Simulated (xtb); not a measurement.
C₃H₈OS, SMILES COCSC. All values are semi-empirical tight-binding results from xtb (GFN2-xTB unless named), good for trends rather than for accurate numbers. Geometry: GFN2-xTB. One conformer was computed; it need not be the lowest.

| Quantity | Result |
|---|---|
| orbital gap | 4.13 eV |
| zero-point energy | 66.3 kcal/mol |
| G − E(el) at 298.15 K (modified RRHO) | 46.6 kcal/mol |
| static polarisability (D4 model) | 64.9 bohr³ |
| solvation energy, GFN2-xTB/ALPB(water) | -1.4 kcal/mol |
| solvation energy, GFN2-xTB/ALPB(thf) | -5.8 kcal/mol |
